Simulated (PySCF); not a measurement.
Cu(CNMe)(CF3): computed shieldings and shifts

Cu(CNMe)(CF3), C3H3CuF3N.

Geometry:
| atom | x (Å) | y (Å) | z (Å) |
| --- | --- | --- | --- |
| Cu1 | 0.013 | -0.022 | -1.280 |
| C2 | 0.005 | -0.037 | 0.565 |
| N3 | -0.001 | -0.035 | 1.729 |
| C4 | -0.008 | -0.027 | 3.136 |
| H5 | -0.916 | 0.475 | 3.500 |
| H6 | 0.876 | 0.510 | 3.509 |
| H7 | 0.009 | -1.059 | 3.514 |
| C8 | 0.026 | 0.014 | -3.245 |
| F9 | -1.059 | -0.563 | -3.828 |
| F10 | 1.092 | -0.618 | -3.807 |
| F11 | 0.062 | 1.275 | -3.761 |

GIAO calculations in PySCF 2.14.0 with density-fitted response routines on the PBE0-D3(BJ)/def2-SVP structure: isolated species, non-relativistic, equivalent atoms averaged; basis pcSseg-1 (pcSseg-2 on Cu).

Task: Give the isotropic shieldings (ppm) with B3LYP, PBE, PBE0.

Result: 
| atoms | environment | B3LYP | PBE | PBE0 |
| --- | --- | --- | --- | --- |
| Cu1 | Cu bonded to 2 C | 1023 | 821 | 1066 |
| F9/F10/F11 | fluorine bonded to C | 223.6 | 205.3 | 229.5 |
| N3 | nitrogen bonded to 2 C | 94.7 | 104.8 | 97.5 |
| C8 | carbon bonded to Cu, 3 F | 28.5 | 28.5 | 37.0 |
| C2 | carbon bonded to Cu, N | 33.0 | 42.5 | 37.0 |
| C4 | carbon bonded to N, 3 H | 153.1 | 154.1 | 158.1 |
| H5/H6/H7 | hydrogen on a carbon bonded to N | 28.07 | 27.93 | 27.95 |
| HOMO–LUMO gap (eV) | – | 4.70 | 2.94 | 5.11 |

Task: And the chemical shifts, against references computed in the same way?

Result: 
```json
{"atoms": "F9/F10/F11", "nucleus, reference": "¹⁹F, CFCl3", "B3LYP": "-51.7", "PBE": "-60.6", "PBE0": "-52.3"}
{"atoms": "N3", "nucleus, reference": "¹⁵N, NH3", "B3LYP": "168.9", "PBE": "160.3", "PBE0": "168.2"}
{"atoms": "C8", "nucleus, reference": "¹³C, TMS", "B3LYP": "150.7", "PBE": "151.5", "PBE0": "147.4"}
{"atoms": "C2", "nucleus, reference": "¹³C, TMS", "B3LYP": "146.2", "PBE": "137.5", "PBE0": "147.4"}
{"atoms": "C4", "nucleus, reference": "¹³C, TMS", "B3LYP": "26.1", "PBE": "25.9", "PBE0": "26.3"}
{"atoms": "H5/H6/H7", "nucleus, reference": "¹H, TMS", "B3LYP": "3.31", "PBE": "3.27", "PBE0": "3.31"}
```

Task: Which part of the shielding of Cu1 depends on the functional?

Result: Diamagnetic: B3LYP 2407, PBE 2406, PBE0 2407 ppm; paramagnetic: B3LYP -1384, PBE -1585, PBE0 -1342 ppm. The diamagnetic part, set mainly by inner electrons, hardly moves; the paramagnetic part goes with low-lying magnetically allowed excitations and carries the spread.

Task: What couplings does PBE/pcJ-1 (pcSseg-1 on Cu) (spin–dipole term only in couplings to heteroatoms) give?

Result: ¹J(C8,F9) = -447.7, ¹J(C4,H5) = 138.2, ¹J(C2,N3) = -28.5, ¹J(N3,C4) = -13.8, ²J(C2,C8) = 45.8, ²J(H5,H6) = -14.9, ²J(F9,F10) = 13.2, ²J(C2,C4) = -2.9, ²J(N3,H5) = 2.4, ³J(C2,F9) = 6.8, ³J(N3,C8) = -3.4, ³J(C2,H5) = 3.3 Hz (averaged over equivalent pairs; isotopes ¹³C, ¹⁹F, ¹H, ¹⁵N).

Unscaled 19F shifts against computed CFCl3 carry errors that often reach 10 to 50 ppm. Experimental scales use liquid or dissolved standards, which lie at an offset from isolated NH3 (liquid NH3: subtract about 20 ppm). Unscaled 15N shifts of sp2 nitrogen come out 20 to 40 ppm too high even then.

Wall-clock times with 11 atoms in the input: B3LYP/pcSseg-1 Cu:pcSseg-2 NMR shielding, 29 s; PBE0/pcSseg-1 Cu:pcSseg-2 NMR shielding, 42 s; PBE/pcSseg-1 Cu:pcSseg-2 NMR shielding, 47 s; PBE/pcJ-1 Cu:pcSseg-1 indirect spin-spin coupling, 57 s. They ran on one thread of Arm Neoverse V1. Each time covers all that its run computed. The hosts were shared with other jobs.
